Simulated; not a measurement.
Reactions of CH$_{7}$AlO$_{3}$Si (`C[O][Al]([OH])[O][SiH3]`).

Program: an electronic-structure code. Geometries: PBE0-D4/def2-TZVP. ΔE: electronic, gas phase. CCSD(T)/CBS is the MP2 limit (def2-TZVPP, def2-QZVPP) plus CCSD(T) − MP2 in def2-TZVPP, frozen cores. This one scheme is used for every species. DFT in def2-TZVPP. For Br, Ga, Sc outer-core shells are correlated without core-valence functions, which leaves a few kJ/mol of doubt a bond. Scalar relativity is left out up to krypton. Each species was taken in one conformer, which may not be the lowest. Close contacts that the SMILES don't draw, and that count in the energies: O···B 1.66 Å in `BC(O)O`; O···B 1.65 Å in `BC(O)OC`; H···Al 1.98 Å in `[CH3][AlH][SiH2]S[SiH3]`.

```csv
reaction,ωB97X-V (kcal/mol),CCSD(T)/CBS(def2) (kcal/mol)
`C[O][Al]([OH])[O][SiH3]` + H–F → `C[O][Al]([OH])[F]` + `O[SiH3]`,-6.0,-5.0
`C[O][Al]([OH])[O][SiH3]` → `C[O][Al]([OH])[OH]` + `[SiH2]`,84.4,82.2
`C[O][Al]([OH])[O][SiH3]` + `[CH3][Ga]([CH3])[OH]` → `[CH3][Ga]([CH3])[O][SiH3]` + `C[O][Al]([OH])[OH]`,0.7,0.7
`C[O][Al]([OH])[O][SiH3]` + HBr → `C[O][Al]([OH])[Br]` + `O[SiH3]`,-1.2,-1.1
`C[O][Al]([OH])[O][SiH3]` + H₂O → `[OH][Al]([OH])[O][SiH3]` + CH₃OH,-1.0,-0.5
`C[O][Al]([OH])[O][SiH3]` + HCl → `[OH][Al]([Cl])[O][SiH3]` + CH₃OH,-7.2,-7.1
`C[O][Al]([OH])[O][SiH3]` + `BC(O)O` → `[OH][Al]([OH])[O][SiH3]` + `BC(O)OC`,-5.0,-5.7
`C[O][Al]([OH])[O][SiH3]` + H–F → `C[O][Al]([F])[O][SiH3]` + H₂O,-11.1,-11.1
`C[O][Al]([OH])[O][SiH3]` + `[CH3][AlH][SiH2]S` → `[CH3][AlH][SiH2]S[SiH3]` + `C[O][Al]([OH])[OH]`,7.2,6.4
`C[O][Al]([OH])[O][SiH3]` + `[NH2][Sc]([OH])[OH]` → `C[O][Al]([OH])[OH]` + `[NH2][Sc]([OH])[O][SiH3]`,-0.8,-1.5
```

Largest T1 diagnostic: 0.016, for `[NH2][Sc]([OH])[OH]`.

Wall times of runs on species here (2 to 14 atoms): PBE0-D4/def2-TZVPP single point (22 runs), 0.15 to 5 s each on 2 to 4 threads, plus one NVIDIA H100 GPU for 4 of the runs; PBE0-D4/def2-TZVP vibrational analysis (19 runs), 0.8 s to 4 min each on 2 to 4 threads, plus one NVIDIA H100 GPU for 3 of the runs. They ran on various AMD EPYC, Arm Neoverse and Intel Xeon processors (where recorded). Some hosts and some GPUs were shared, so the times are rough. The program was a development build.
